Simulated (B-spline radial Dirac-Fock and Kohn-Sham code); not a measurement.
## Subshell cross sections of Th⁴⁺, photon energy 200 eV

System: the Th⁴⁺ ion, [Xe] 4f14 5d10 6s2 6p6.

The run's input, task.json:

```json
{"items": [{
  "Z": 90,
  "q": 4,
  "cfg": [[1, 0, 2], [2, 0, 2], [2, 1, 6], [3, 0, 2], [3, 1, 6], [3, 2, 10], [4, 0, 2], [4, 1, 6], [4, 2, 10], [4, 3, 14], [5, 0, 2], [5, 1, 6], [5, 2, 10], [6, 0, 2], [6, 1, 6]],
  "A": 232,
  "rrms": 5.7848,
  "do": ["binding", "quiet", "photo", "scan"],
  "hv": [31.9, 53.9, 57.6, 100.0, 200, 400, 600, 798.0, 1253.6, 2000, 2090.0, 3550.0, 8047.8, 9251.7, 12000.0, 40000]
}]}
```

Command: `python xray_run.py task.json out`

Model: a relativistic central-field model (Hartree-Slater potential of the initial state, Latter tail, multipole expansion of the photon field, Dirac-Fock thresholds). Program: a radial B-spline solver. The asymmetry parameter β is from the dipole term alone. Kinetic energies are from the vacuum level.

```csv
subshell,electrons,binding (eV),kinetic (eV),σ (kb),β
5d3/2,4,137.8,62.19,218,1.62
5d5/2,6,130.9,69.08,252,1.22
6s,2,87.23,112.8,34.8,0.94
6p1/2,2,66.48,133.5,35.3,0.28
6p3/2,4,57.66,142.3,84.6,-0.20
```

Branching ratios of the spin-orbit partners (statistical value in brackets): 5d 1.16 (1.50), 6p 2.39 (2.00).

Values without a named source are computed, but for edge energies of neutral atoms, which are taken from tables.
